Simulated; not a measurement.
Total energies of Ti(NEt2)(OMe)3 (C7H19NO3Ti) from the program at PBE-D4/def2-SVP, gas phase (1 Eh = 27.2114 eV = 2625.5 kJ/mol). The reference geometry is relaxed at r2SCAN-D4/def2-SVP.

| state | geometry | energy (Eh) |
| --- | --- | --- |
| charge 0 singlet | reference | -1406.84711 |
| charge 1 doublet | reference | -1406.57857 |
| charge -1 doublet | reference | -1406.81031 |
| free Ti atom (triplet) | – | -848.99121 |
| free N atom (quartet) | – | -54.46658 |
| free C atom (triplet) | – | -37.75124 |
| free H atom (doublet) | – | -0.49863 |
| free O atom (triplet) | – | -74.91467 |

Problem. Work out the vertical ionisation energy to the doublet.

Solution. E(charge 1 doublet) − E(charge 0 singlet) = -1406.57857 − (-1406.84711) = 0.26854 Eh = 7.31 eV. For comparison, −ε of the highest occupied level is 4.74 eV at this level, 2.57 eV less.

Problem. Work out the vertical electron affinity, to the doublet.

Solution. E(charge 0 singlet) − E(charge -1 doublet) = -1406.84711 − (-1406.81031) = -0.03680 Eh = -1.00 eV; negative, so the extra electron isn't bound. The basis lacks diffuse functions, which makes affinities too small.

Problem. Give the fundamental gap IE − EA, the Mulliken electronegativity (IE + EA)/2 and the hardness (IE − EA)/2.

Solution. From the values in Eh: IE − EA = 0.26854 − (-0.03680) = 0.30534 Eh = 8.31 eV; (IE + EA)/2 = 3.15 eV; (IE − EA)/2 = 4.15 eV. The HOMO–LUMO gap of the same run is 3.28 eV, 5.03 eV smaller than the fundamental gap.

Problem. What is the binding energy per atom against free atoms?

Solution. Atoms: 1 × (-848.99121) + 1 × (-54.46658) + 7 × (-37.75124) + 19 × (-0.49863) + 3 × (-74.91467) = -1401.93445 Eh. Binding: -1401.93445 − (-1406.84711) = 4.91266 Eh = 133.68 eV, or 4.31 eV for each of 31 atoms (no zero-point energy, no counterpoise term).

At PBE-D4/def2-SVP the highest occupied level of the charge -1 doublet lies above zero (up to 2.91 eV). By energy differences it is unbound by 1.00 eV (vertical, against the charge 0 singlet, at PBE-D4/def2-SVP) and held by the finite basis.

Time and hardware: 3 timed runs behind this (PBE-D4/def2-SVP single point; inputs of 31 atoms) took 8.5 to 23 s of wall time each, on 4 threads of Arm Neoverse V1. Launch command: `dft run in.yaml --threads 4 --pin off --events-out ev --progress --plain --max-ram 6963MiB`. The hosts were shared with other jobs. The program was a development build.
